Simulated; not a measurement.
Species: sum formula HSiO, charge -1, multiplicity 1. 
Coordinates optimised at B3LYP-D3(BJ)/def2-TZVP:
```xyz
3

Si    -0.0850    -0.5229     0.0236
O     -0.0355     1.0435    -0.0421
H      1.4737    -1.0276     0.0065
```
Charge -1, spin multiplicity 1.

Basis-set convergence of Hartree-Fock and CCSD correlation energies (hartree) with the program. Correlated levels leave the core frozen unless marked. Spin-orbit coupling is left out. Non-relativistic. This anion needs diffuse functions, which these sets lack.

The Hartree-Fock reference is unstable (checked in the largest basis), which strains HF and MP2. 

```csv
basis,functions,E(HF),"E(corr, CCSD)"
def2-SVP,37,-364.19073,-0.29958
def2-TZVPP,87,-364.40510,-0.37498
def2-QZVPP,157,…,…
```

**Question.** Fill in the missing entries.

**Answer.** 
- def2-QZVPP, E(HF): -364.42175
- def2-QZVPP, E(corr, CCSD): -0.39975
